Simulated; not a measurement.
The numbers below are computed, except where a source is named.
Species: Ds. Configuration: [Rn] 5f13.5 6d9 7s1.5 (fractional occupations, a model configuration).

Code: a radial shooting solver on a logarithmic mesh with Libxc functionals. Model: scalar-relativistic Kohn-Sham, PBE, spin-unpolarised, spherical densities, finite nucleus; Fermi nuclear charge, rms radius 6.05 fm (estimated from 0.836 A^(1/3) + 0.57 fm).

Energy parts (eV):
total: -1215624.75
kinetic: 1583833.04
electron-nucleus: -3217094.74
Hartree: 435567.61
exchange-correlation: -17930.67

Orbitals (lengths in bohr, moments of r in powers of bohr; r(90%) holds 90 % of the orbital's charge):
\begin{tabular}{lrrr}
orbital & occ. & eigenvalue (eV) & r(90%) \\ \hline
1s & 2 & -182923.0 & 0.0193 \\
2s & 2 & -36902.95 & 0.0674 \\
2p & 6 & -28092.98 & 0.0700 \\
3s & 2 & -9837.446 & 0.164 \\
3p & 6 & -7480.287 & 0.180 \\
3d & 10 & -5991.083 & 0.171 \\
4s & 2 & -2777.402 & 0.339 \\
4p & 6 & -2014.005 & 0.381 \\
4d & 10 & -1447.019 & 0.402 \\
4f & 14 & -912.5681 & 0.396 \\
5s & 2 & -704.3865 & 0.660 \\
5p & 6 & -451.8172 & 0.766 \\
5d & 10 & -247.2415 & 0.883 \\
6s & 2 & -120.8090 & 1.37 \\
5f & 13.5 & -59.4656 & 1.13 \\
6p & 6 & -54.6182 & 1.74 \\
7s & 1.5 & -8.2781 & 3.86 \\
6d & 9 & -6.5491 & 2.91 \\
\end{tabular}

The highest occupied level is 6d at -6.549 eV. The electron density at the nucleus is 3.363e+07 e/bohr^3 (large components only). The density falls to 0.001 e/bohr^3 at r = 4.42 bohr. Summed over all electrons, <r^2> = 79.95 bohr^2, which gives a Langevin (diamagnetic) susceptibility term of -63.3 x 10^-6 cm^3/mol.

The run behind this took 0.21 s on one thread (processor not recorded).
